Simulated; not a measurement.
Am2+, 93 electrons, occupied as [Rn] 5f6.75 7p0.25 (fractional occupations, a model configuration).

Method: scalar-relativistic Kohn-Sham, SCAN, spin-polarised, spherical densities, finite nucleus; open shells are filled with parallel spins first (spin-orbit coupling, left out, can overturn this in heavy ions); meta-GGA in the generalised Kohn-Sham scheme; Fermi nuclear charge, rms radius 5.9048 fm; computed with a radial shooting solver on a logarithmic mesh with Libxc functionals.

Energy parts (Ry):
total: -60740.2961
kinetic: 72329.3297
electron-nucleus: -154479.0698
Hartree: 22412.7379
exchange-correlation: -1003.2939

Orbitals (lengths in bohr, moments of r in powers of bohr; r(90%) holds 90 % of the orbital's charge):
orbital  occ.  eigenvalue (Ry)       <r^4>  r(90%)
1s up       1        -9227.579   1.651e-07  0.0242
1s down     1        -9227.579   1.651e-07  0.0242
2s up       1        -1750.485  0.00002221  0.0854
2s down     1        -1750.481  0.00002221  0.0854
2p up       3        -1438.229  0.00002090  0.0840
2p down     3        -1438.225  0.00002090  0.0840
3s up       1        -448.5537   0.0007805   0.207
3s down     1        -448.5060   0.0007804   0.207
3p up       3        -362.2050   0.0009551   0.218
3p down     3        -362.1505   0.0009550   0.218
3d up       5        -290.5509   0.0007430   0.206
3d down     5        -290.5024   0.0007428   0.206
4s up       1        -117.8286     0.01548   0.434
4s down     1        -117.7887     0.01549   0.434
4p up       3        -89.55602     0.02181   0.474
4p down     3        -89.51977     0.02180   0.474
4d up       5        -62.19116     0.02724   0.503
4d down     5        -62.14683     0.02720   0.503
4f up       7        -33.76572     0.02989   0.515
4f down     7        -33.69563     0.02976   0.515
5s up       1        -27.40333      0.2700   0.884
5s down     1        -27.23788      0.2690   0.883
5p up       3        -18.57346      0.4450    1.00
5p down     3        -18.35647      0.4452    1.00
5d up       5         -9.50584      0.8897    1.20
5d down     5         -9.22705      0.9029    1.20
5f up    6.75         -1.39440       8.911    2.07
6s up       1         -4.90871       6.652    1.97
6s down     1         -4.76555       7.075    2.01
6p up       3         -2.85968       16.35    2.48
6p down     3         -2.71558       17.05    2.50
7p up    0.25         -0.75786       704.4    6.36

The highest occupied level is 7p up at -10.311 eV. Spin moment in Bohr magnetons: 7. Summed over all electrons, <r^2> = 60.19 bohr^2, which gives a Langevin (diamagnetic) susceptibility term of -47.7 x 10^-6 cm^3/mol. The electron density at the nucleus is 8.748e+06 e/bohr^3 (large components only). The spin density at the nucleus is -10.02 e/bohr^3 (1s 0.15, 2s -4.25, 3s -21.97, 4s 19.88, 5s -56.26, 6s 52.44). The density falls to 0.001 e/bohr^3 at r = 3.81 bohr.

Empty levels of this run are not shown, since the potential may be unsettled where no density lies.

Timing: the calculation behind this needed 0.5 s of wall time on one thread (processor not recorded).
